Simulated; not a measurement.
Reactions of `C[O][Al]([F])[SiH3]`.

Isolated molecules relaxed with PBE0-D4/def2-TZVP; ΔE leaves out vibrations. CBS: MP2 limit from def2 TZ/QZ plus the TZ coupled-cluster correction, frozen cores. This one scheme is used for every species. Functionals use def2-TZVPP. Triplets are unrestricted, without spin–orbit coupling. One conformer a species, not always the lowest.

```
                                                         reaction  MP2/CBS(def2) (kcal/mol)  CCSD/CBS(def2) (kcal/mol)  PBE0-D4 (kcal/mol)  r2SCAN-D4 (kcal/mol)
     `C[O][Al]([F])[SiH3]` + NH₃ → `[NH2][Al]([F])[SiH3]` + CH₃OH                       9.7                        9.5                 9.0                   9.7
`C[O][Al]([F])[SiH3]` + silanol → `C[O][Al]([F])[O][SiH3]` + SiH₄                     -37.2                      -36.1               -30.8                 -34.3
`C[O][Al]([F])[SiH3]` → `[CH2]` (triplet) + `[OH][Al]([F])[SiH3]`                      90.1                       86.0                88.8                  84.1
                 `C[O][Al]([F])[SiH3]` → `[CH3][Al]([OH])[SiH2]F`                      -8.7                       -7.1                -6.7                  -6.9
         `C[O][Al]([F])[SiH3]` + H₂S → `C[O][Al]([F])[SH]` + SiH₄                     -27.2                      -25.0               -22.6                 -24.8
       `C[O][Al]([F])[SiH3]` + H–F → `[F][Al]([F])[SiH3]` + CH₃OH                     -11.8                      -12.5               -11.9                 -12.5
```

Problem. Give the CCSD(T)/CBS values in the same order. (Best estimate.)

Solution. The program gave: 9.5, -35.2, 88.5, -7.3, -24.7, -12.1 kcal/mol.

Largest T1 diagnostic: 0.014, for `[F][Al]([F])[SiH3]`.

Wall times of runs on species here (2 to 12 atoms): PBE0-D4/def2-TZVPP single point (14 runs), 0.15 to 4.1 s each on 2 to 4 threads, plus one NVIDIA H100 GPU for one of the runs; PBE0-D4/def2-TZVP vibrational analysis (12 runs), 1.2 s to 2.2 min each on 2 to 4 threads. They ran on various AMD EPYC and Arm Neoverse processors (where recorded). Some hosts and some GPUs were shared with other jobs. The program was a development build.
